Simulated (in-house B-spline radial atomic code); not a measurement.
## Binding energies in the antimony ion Sb⁺

NIST's tabulated ground configuration is [Kr] 4d10 5s2 5p2; each binding energy is the energy of the ion with one electron taken from that subshell, relaxed, less that of the parent. Method: Dirac-Kohn-Sham PBE, spherical fractional occupations, Fermi nucleus of rms radius 4.6802 fm. Calculated with an all-electron radial atomic-structure program (B-spline basis). Energies include first-order Breit, QED and recoil terms.

```
subshell  X-ray name  binding energy (eV)  -ε (eV)  relaxation (eV)
      1s           K              30546.4  30291.6           -345.1
      2s          L1               4665.7   4615.4            -60.7
   2p1/2          L2               4384.4   4318.5            -75.9
   2p3/2          L3                 4131   4066.7            -71.1
      3s          M1                930.6    911.8            -20.6
   3p1/2          M2                810.2    790.4            -21.3
   3p3/2          M3                763.5    743.9            -20.5
   3d3/2          M4                552.1    529.6            -22.8
   3d5/2          M5                542.4    520.0            -22.5
      4s          N1                166.5    157.2             -9.6
   4p1/2          N2                125.2    116.2             -9.3
   4p3/2          N3                116.6    107.6             -9.1
   4d3/2          N4                50.87    42.73            -8.13
   4d5/2          N5                49.59    41.48            -8.07
      5s          O1                25.33    20.63            -4.74
      5p        O2,3                15.98    12.01            -3.98
```

Relaxation = -ε minus the binding energy without Breit, QED and recoil terms. With a density functional, K lines can miss by some tenths of a per cent, more in light atoms. For a density functional the relaxation so defined is negative, because -ε of a Kohn-Sham level is smaller than the binding energy.

Emission lines follow as differences of binding energies, with λ = 12398.42 eV·Å / E:

```csv
line,holes,energy (eV),wavelength (Å)
K-L3,1s → 2p3/2,26415.4,0.46936
K-L2,1s → 2p1/2,26162.0,0.47391
K-M3,1s → 3p3/2,29782.9,0.41629
L3-M5,2p3/2 → 3d5/2,3588.6,3.4549
L2-M4,2p1/2 → 3d3/2,3832.3,3.2352
L1-M3,2s → 3p3/2,3902.2,3.1773
L3-M1,2p3/2 → 3s,3200.4,3.874
L2-N4,2p1/2 → 4d3/2,4333.5,2.861
```

(1) What screening constant σ does Moseley's law, E = (3/4)·13.6057 eV·(Z - σ)², need for K-L3?

Moseley's non-relativistic formula needs a falling, then negative, screening constant for heavy elements, because relativity binds the 1s electron more strongly than the formula allows.

(2) What does it cost to remove both a 3d3/2 and a 4d3/2 electron?

(3) What does it cost to remove both a 1s and a 3p1/2 electron?

(4) What does it cost to remove both a 3p1/2 and a 4d3/2 electron?

## Answers

(1) σ = 0.12.

(2) 623.24 eV, which is 20.31 eV more than the two single binding energies together.

(3) 31424 eV, which is 67.65 eV more than the two single binding energies together.

(4) 881.27 eV, which is 20.23 eV more than the two single binding energies together.

Cost: 30 timed runs behind this needed 0.97 to 1.4 s of wall time each (median 1 s), on one thread (processor not recorded).
